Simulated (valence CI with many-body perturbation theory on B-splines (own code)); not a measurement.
# Lv¹¹¹⁺: fill in the table

Calculated by relativistic CI+MBPT: three valence electrons over a frozen Dirac-Fock core [He], a basis of 11 s, 11 p, 10 d, 8 f, 5 g, 2 h functions for each j, with the one-electron correlation potential Σ1, the two-electron term Σ2, the three-electron term Σ3, Breit, model QED; selected CI, second order for the rest, scaled by the run's own slope (own B-spline code, finite nucleus).

No measured spectrum was set against this ion. As an estimate, large intervals hold to a few tenths of a per cent, small ones and those within an open d or f shell to about a per cent. The start configuration was taken from a lighter ion of the sequence.

| Level | E (Ry) |
| --- | --- |
| (2s^2 2p1/2) J=1/2 | 0.0 |
| (2s 2p1/2^2) J=1/2 | ? |
| (2s^2 2p3/2) J=3/2 | 1031.2 |
| (2s 2p1/2 2p3/2) J=3/2 [a] | 1048.7 |
| (2s 2p1/2 2p3/2) J=5/2 | 1050.8 |
| (2s 2p1/2 2p3/2) J=3/2 [b] | 1063.0 |
| (2s 2p1/2 2p3/2) J=1/2 | ? |
| (2p1/2^2 2p3/2) J=3/2 | ? |
| (2s 2p3/2^2) J=5/2 | 2083.5 |
| (2s 2p3/2^2) J=1/2 | ? |
| (2s 2p3/2^2) J=3/2 | 2100.0 |
| (2p1/2 2p3/2^2) J=3/2 | ? |
| (2p1/2 2p3/2^2) J=5/2 | 2119.4 |
| (2p1/2 2p3/2^2) J=1/2 | 2128.8 |
| (2s^2 3s) J=1/2 | 2546.4 |
| (2s^2 3p1/2) J=1/2 | 2555.5 |
| (2s 2p1/2 3s) J=1/2 [a] | ? |
| (2s 2p1/2 3s) J=3/2 | 2564.4 |
| (2s 2p1/2 3p1/2) J=1/2 [a] | 2569.3 |
| (2s 2p1/2 3p1/2) J=3/2 | 2570.9 |

Levels are named by their leading jj configuration (3d3/2^4 stands for four electrons in 3d with j = 3/2), which in mixed levels can hold well under half, so a name can repeat and another be missing. Letters in brackets count levels of one name in rising energy.

Problem. The levels stand in rising order. What does the calculation give for the missing energies?

Solution. (2s 2p1/2^2) J=1/2 33.1; (2s 2p1/2 2p3/2) J=1/2 1063.6; (2p1/2^2 2p3/2) J=3/2 1096.2; (2s 2p3/2^2) J=1/2 2099.7; (2p1/2 2p3/2^2) J=3/2 2118.9; (2s 2p1/2 3s) J=1/2 [a] 2562.6.

The calculation behind this took 2.7 min of wall time on one thread of Intel Xeon Platinum 8259CL (Skylake/Cascade Lake). The host was shared, so the time is rough.
